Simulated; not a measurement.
Geometry (Å), basis def2-TZVPD:
```xyz
3

Ga    -0.27927    -0.13764    -0.31655
O      0.94266     0.37020     1.10668
H      1.11596     1.30523     0.95954
```

Output of a run of the program:

```
Functional definition: wB97X
integrals: 0.04 GiB planned
645 factors; their error is unknown
integrals: 0.07 GiB planned
184 factors; integrals over basis functions are off by at most 5.4e-5 eV
mean field: 0.54 GiB planned
mean field evaluation 1: about -54441.8168 eV, gradient 1.9e1 eV
mean field evaluation 2: about -54441.9559 eV, gradient 2.3e1 eV
mean field evaluation 4: about -54443.2035 eV, gradient 1.3e0 eV
mean field evaluation 8: about -54443.2262 eV, gradient 7.3e-2 eV
mean field evaluation 16: about -54443.3287 eV, gradient 6.7e-4 eV
mean field evaluation 32: about -54443.3254 eV, gradient 4.3e-1 eV
mean field -54443.32872224 eV, -2000.7554275287 hartree, gradient 1.1e-5 eV, S^2 0.753294; 3 other end points of the search recorded, 0 dependent functions left out
reference -54443.32869919 eV, -2000.7554266818 hartree; 21, 20 occupied and 82, 83 virtual orbitals, 645 factors
Total energy: -54443.32869919 eV, -2000.7554266818 hartree
```

Write an input that produces this run.

This is not unique; one that fits is 
Input:
```yaml
crystal:
  periodic: [false, false, false]
  atoms:
    - {symbol: Ga, position_ang: [-0.27926688, -0.13764089, -0.31654750]}
    - {symbol: O, position_ang: [0.94266431, 0.37020427, 1.10667854]}
    - {symbol: H, position_ang: [1.11595880, 1.30523336, 0.95954427]}
basis:
  gaussian:
    orbitals: def2-TZVPD
hamiltonian:
  xc: {name: wB97X}
total_charge: -1
magnetization: {spin_polarized: true, initial_magnetization: 1}
```
